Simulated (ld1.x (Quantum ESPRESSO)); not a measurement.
Cf: TM pseudisation with PBE, scalar-relativistic reference atom.

californium, norm-conserving Troullier–Martins (Kleinman–Bylander form), made with ld1.x (Quantum ESPRESSO) 7.5 (PBE, scalar-relativistic). Core [Xe] 4f14 5d10, reference 5f10 6s2 6p6 6d0 7s0 7p0 (charge +2). Waves: 6p (bound): rc 2.00 bohr; 6d (bound, empty): rc 2.15 bohr; 5f (bound): rc 0.85 bohr; 6s (bound): rc 2.05 bohr. Local part: the s channel. Core correction: Bessel-smoothed model core inside 0.60 bohr.

Estimate the cutoffs (Ry, on a coarse ladder) from which the occupation-weighted sum of valence levels, in a spherical-Bessel basis at the reference potential, stays within 10 and 1 mRy of its value at 400 Ry.

300 Ry and over 300 Ry.

Does the potential have ghost states?

No extra level below or beside the all-electron valence levels (p, d, f, s tested).

Which valence shell sets the plane-wave cutoff?

5f: its level needs 300 Ry to come within 1 mRy, against 45 Ry for 6s.

Its largest configuration-test error is +4317 meV (5f9 6s2 6p6 6d0 7s2 7p0), which is poor. 1 of 7 tests not solved or not reliable. Not counted: 5f10 6s2 6p6 6d0 7s1 7p0 (solver errors, printed error +1.6 eV).

Timing: the run behind this took 2.2 s (wall time) on one thread (processor not recorded).
